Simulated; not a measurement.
Results of a calculation; reference values are marked as such.
Am+, 94 electrons, occupied as [Hg] 5f(up 3.5, down 3.5) 7s(up 0.5, down 0.5) 6p(up 3, down 3) (fractional occupations, a model configuration).

Level of theory: scalar-relativistic Kohn-Sham, BLYP, spin-polarised, spherical densities, point nucleus (a radial shooting solver on a logarithmic mesh with Libxc functionals).

Energy parts (eV):
total: -826995.08
kinetic: 988439.94
electron-nucleus: -2107531.93
Hartree: 305746.66
exchange-correlation: -13649.75

Orbitals (lengths in bohr, moments of r in powers of bohr; <r^-3> diverges for s and p1/2; r(90%) holds 90 % of the orbital's charge):
| orbital | occ. | eigenvalue (eV) | r(90%) | <r^4> | <r^-3> | <r> |
|---|---|---|---|---|---|---|
| 1s | 2 | -125677.9 | 0.0241 | 1.639e-07 | - | 0.01298 |
| 2s | 2 | -23794.42 | 0.0853 | 0.00002210 | - | 0.05451 |
| 2p | 6 | -19516.61 | 0.0840 | 0.00002088 | 54580 | 0.05131 |
| 3s | 2 | -6072.991 | 0.207 | 0.0007786 | - | 0.1408 |
| 3p | 6 | -4895.783 | 0.218 | 0.0009550 | 13410 | 0.1459 |
| 3d | 10 | -3930.263 | 0.206 | 0.0007404 | 1444 | 0.1329 |
| 4s | 2 | -1579.839 | 0.434 | 0.01548 | - | 0.3038 |
| 4p | 6 | -1196.176 | 0.474 | 0.02191 | 3586 | 0.3289 |
| 4d | 10 | -829.3035 | 0.503 | 0.02725 | 354.3 | 0.3406 |
| 4f | 14 | -446.7341 | 0.515 | 0.02977 | 80.31 | 0.3339 |
| 5s | 2 | -359.3285 | 0.882 | 0.2674 | - | 0.6256 |
| 5p | 6 | -238.8163 | 1.00 | 0.4471 | 881.3 | 0.7065 |
| 5d | 10 | -117.2034 | 1.20 | 0.9000 | 71.75 | 0.8243 |
| 5f | 7 | -8.6166 | 2.23 | 13.81 | 7.197 | 1.349 |
| 6s | 2 | -57.0057 | 1.97 | 6.647 | - | 1.385 |
| 6p | 6 | -29.0120 | 2.53 | 17.90 | 132.9 | 1.743 |
| 7s | 1 | -9.0849 | 5.37 | 356.5 | - | 3.713 |

The highest occupied level is 5f at -8.617 eV. Summed over all electrons, <r^2> = 72.99 bohr^2, which gives a Langevin (diamagnetic) susceptibility term of -57.8 x 10^-6 cm^3/mol. The density falls to 0.001 e/bohr^3 at r = 4.53 bohr.

The calculation behind this needed 0.42 s of wall time on one thread (processor not recorded).
